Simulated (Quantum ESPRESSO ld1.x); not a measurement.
Problem. Es XCVII, configuration [He] 2s1. Method: scalar-relativistic Kohn-Sham, LDA (Slater exchange, Perdew-Zunger correlation), spin-polarised, spherical densities, point nucleus; open shells are filled with parallel spins first; computed with ld1.x of Quantum ESPRESSO 7.5. Some entries of the table are withheld. Estimate them.

orbital,occ.,eigenvalue (hartree),<1/r> (bohr^-1)
1s up,1,-5656.65,142.3
1s down,1,-5654.88,142.3
2s up,1,-1449.21,(1)
2s down,0,-1443.10,(2)
2p up,0,(3),27.72
2p down,0,(4),27.73
3s up,0,-611.245,14.17
3s down,0,-609.232,14.12
3d up,0,-529.503,11.27
3d down,0,-526.372,11.20

Solution. 
(1) 2s up <1/r> (bohr^-1): 34.85
(2) 2s down <1/r> (bohr^-1): 34.84
(3) 2p up eigenvalue (hartree): -1262.25
(4) 2p down eigenvalue (hartree): -1256.60

The run behind this needed 0.67 s of wall time on one thread (processor not recorded).
